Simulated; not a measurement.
Ta2+, 71 electrons, occupied as [Kr] 4d10 4f14 5s2 5p5.75 5d3 6d0.25 (fractional occupations, a model configuration). Calculated with a radial shooting solver on a logarithmic mesh with Libxc functionals: Dirac Kohn-Sham, PBE, spin-unpolarised, spherical densities, finite nucleus; open shells are shared between the two j in proportion to 2j + 1; Fermi nuclear charge, rms radius 5.3507 fm.

Normalised radial functions P(r) = r R(r) (large component), r in bohr:

r,5d3/2,6d3/2
0.003461,0.0002,0.0001
0.005594,0.0006,0.0002
0.009113,0.0021,0.0008
0.01485,0.0069,0.0026
0.02399,0.0216,0.0080
0.03908,0.0610,0.0225
0.06316,0.1389,0.0512
0.1029,0.2212,0.0816
0.1663,0.1469,0.0539
0.2709,-0.1819,-0.0676
0.4413,-0.3213,-0.1168
0.7131,0.1406,0.0578
1.162,0.6940,0.2459
1.877,0.7262,0.1556
3.058,0.3656,-0.2199
4.943,0.0773,-0.4857
8.052,0.0038,-0.2743
13.12,0.0000,-0.0303

5d3/2: eigenvalue -20.358 eV, 2 radial nodes at r = 0.213, 0.640 bohr, <r> = 1.91 bohr, 90 % of the charge inside 2.95 bohr. 6d3/2: eigenvalue -7.199 eV, 3 radial nodes at r = 0.212, 0.633, 2.36 bohr, <r> = 5.56 bohr, 90 % of the charge inside 8.03 bohr.

Run time: the run behind this took 0.27 s of wall time on one thread (processor not recorded).
